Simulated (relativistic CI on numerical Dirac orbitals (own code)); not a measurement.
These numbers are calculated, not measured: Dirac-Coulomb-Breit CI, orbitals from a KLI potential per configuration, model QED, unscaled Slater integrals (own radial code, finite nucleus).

Configurations in the expansion (outside the closed core [Ar] 3d10): 4s²4p⁶4d, 4s²4p⁶4f, 4s²4p⁵4d², 4s²4p⁵4d4f, 4s4p⁶4d², 4s4p⁶4d4f, 4s²4p⁶5s, 4s²4p⁶5p, 4s²4p⁵4d5s, 4s²4p⁶5d, 4s²4p⁶5f, 4s²4p⁶5g, 4s²4p⁵4d5p, 4s4p⁶4f5s, 4p⁶4d²4f, 4s²4p⁵4d5d, 4s²4p⁶6s, 4p⁶4d³, 4p⁵4d⁴, 4p⁵4d³4f, 4p⁶4d4f², 4p⁶4f³, 4p⁵4d²4f², 4p⁵4d4f³, 4p⁶4f²5s, 4s4p⁶4f², 4s4p⁵4f³, 4s4p⁶4f5p, 4s4p⁵4f²5p, 4p⁶4f²5p. Double excitations out of closed p, d and f shells are left out; levels of such configurations are missing from the list, as are those of other unlisted configurations, and high levels can miss mixing partners. These lack a partner that the ground configuration has and come out too high: 4s²4p⁵4d5s, 4s²4p⁵4d5p, 4s²4p⁵4d5d, 4s²4p⁶5d, 4s²4p⁶5f.

At this charge energies of transitions that change n are usually good to better than 1 %, and those within a shell (Δn = 0) to a few per cent.

Outline of the computed level scheme of Cn LXXVI. Lowest level of each configuration: 4s²4p⁶4d ²D3/2 at 0.000 eV; 4s²4p⁵4d² ⁴D°3/2 at 300.629 eV; 4s²4p⁶4f ²F°5/2 at 548.023 eV; 4s²4p⁵4d4f ⁴G5/2 at 803.050 eV.

Some strong electric-dipole decays among the lowest 45 levels: 4s²4p⁶4f ²F°5/2 → 4s²4p⁶4d ²D3/2 (8.7e+12 s⁻¹); 4s²4p⁵4d² ²D°5/2 → 4s²4p⁶4d ²D5/2 (7.6e+12 s⁻¹); 4s²4p⁵4d² ²P°1/2 → 4s²4p⁶4d ²D3/2 (6.3e+12 s⁻¹); 4s²4p⁵4d² ²P°3/2 → 4s²4p⁶4d ²D5/2 (5.6e+12 s⁻¹); 4s²4p⁵4d² ²D°3/2 → 4s²4p⁶4d ²D3/2 (5.6e+12 s⁻¹); 4s²4p⁵4d4f ²H9/2 → 4s²4p⁵4d² ²G°7/2 (3.7e+12 s⁻¹); 4s²4p⁵4d² ²F°7/2 → 4s²4p⁶4d ²D5/2 (3.3e+12 s⁻¹); 4s²4p⁵4d4f ⁴G7/2 → 4s²4p⁵4d² ⁴F°5/2 (3.0e+12 s⁻¹).

LS names give the leading component of a level, which can be under half, so a name can repeat, a term be missing and a line seem to break the LS rules.

The calculation behind this took 23 s on one thread of Arm Neoverse N1. The host was shared, so the time is rough.
